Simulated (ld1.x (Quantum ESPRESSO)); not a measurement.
Building the TM potential for Ni (Z = 28) (PBE, scalar-relativistic).

ld1.x (Quantum ESPRESSO) 7.5 input, shortened:

```
&input
   title='Ni', zed=28., rel=1, dft='PBE', iswitch=3,
   config='[Ar] 3d8 4s1 4p1'
 /
 &inputp
   pseudotype=2, tm=.true., lloc=0,
   nlcc=.false.
 /
3
3P  2  1   6.00   0.00  1.05  1.05  0.0
3D  3  2   8.00   0.00  1.65  1.65  0.0
3S  1  0   2.00   0.00  0.70  0.70  0.0
 &test
   configts(1)='3s2 3p6 3d8 4s1 4p1'
 /
```

Occupied shells without a wave of their own: 4p, 4s. They enter only through the test configuration that unscreens the potential.

What the tests gave:

- Cutoffs needed: 260 Ry and over 300 Ry (the cutoffs (Ry, on a coarse ladder) from which the occupation-weighted sum of valence levels, in a spherical-Bessel basis at the reference potential, stays within 10 and 1 mRy of its value at 400 Ry)
- Ghost test: no extra level below or beside the all-electron valence levels (p, d, s, f tested) (spherical-Bessel basis up to 400 Ry, 20 bohr box)
- Largest excitation error: -207 meV (all-electron minus pseudo) for 3s2 3p5 3d8 4s2 4p0, out of 7 test configurations

Generation and tests took about 1.7 s on one core of a shared server CPU.
